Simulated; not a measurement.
trans-Ni(CN)2(CO)2 (NiC₄N₂O₂). The state is a singlet with charge 0. Geometry B3LYP-D4/def2-SVP.

```xyz
9

C     0.395   -1.367   -1.222
C     0.056   -1.207    1.369
C    -0.394    1.367    1.222
C    -0.057    1.207   -1.369
N     0.639   -2.216   -1.981
N    -0.638    2.216    1.981
Ni    0.000    0.000    0.000
O     0.090   -1.953    2.213
O    -0.092    1.952   -2.214
```

LC-ωPBE has ω = 0.4 bohr⁻¹. The restricted singlet is unstable towards broken spin symmetry in Hartree–Fock (as tested in another run); at PBE-D4/def2-SVP, PBE-D4/def2-TZVP, r2SCAN-D4/def2-TZVP, PBE0-D4/def2-TZVP and others this wasn't settled. No other spin state of charge 0 was run.

(1) Estimate the orbital energies around the gap (eV) with PBE-D4/def2-SVP, PBE-D4/def2-TZVP, r2SCAN-D4/def2-TZVP, PBE0-D4/def2-TZVP, LC-ωPBE/def2-TZVP.

## Answers

(1) 
| orbital | PBE-D4/def2-SVP | PBE-D4/def2-TZVP | r2SCAN-D4/def2-TZVP | PBE0-D4/def2-TZVP | LC-ωPBE/def2-TZVP |
| --- | --- | --- | --- | --- | --- |
| HOMO−5 | -8.46 | -8.74 | -9.03 | -10.00 | -12.93 |
| HOMO−4 | -8.24 | -8.44 | -8.74 | -9.91 | -12.73 |
| HOMO−3 | -8.02 | -8.33 | -8.74 | -9.90 | -12.68 |
| HOMO−2 | -7.86 | -8.09 | -8.41 | -9.73 | -12.62 |
| HOMO−1 | -7.46 | -7.78 | -8.04 | -9.55 | -12.34 |
| HOMO | -7.34 | -7.64 | -7.93 | -9.27 | -11.96 |
| LUMO | -4.55 | -4.75 | -4.68 | -3.86 | -1.62 |
| LUMO+1 | -4.11 | -4.39 | -4.36 | -2.98 | -0.74 |
| LUMO+2 | -3.22 | -3.37 | -3.23 | -2.40 | 0.08 |
| LUMO+3 | -3.09 | -3.25 | -3.08 | -2.18 | 0.41 |
| LUMO+4 | -3.04 | -3.21 | -2.99 | -2.07 | 0.46 |
| LUMO+5 | -0.59 | -0.89 | -0.62 | 0.37 | 2.09 |

Wall time of the runs with 9 atoms in the input: PBE-D4/def2-SVP single point, 0.85 s; PBE-D4/def2-TZVP single point, 2.2 s; LC-wPBE/def2-TZVP single point, 2.6 s; r2SCAN-D4/def2-TZVP single point, 3.2 s; PBE0-D4/def2-TZVP single point, 3.5 s. They ran on 4 threads of Intel Xeon 6975P-C. Launch command: `dft run in.yaml --threads 4 --pin off --events-out ev --progress --plain --max-ram 4787MiB`. Each time covers all that its run computed. The hosts were shared with other jobs. The program was a development build.
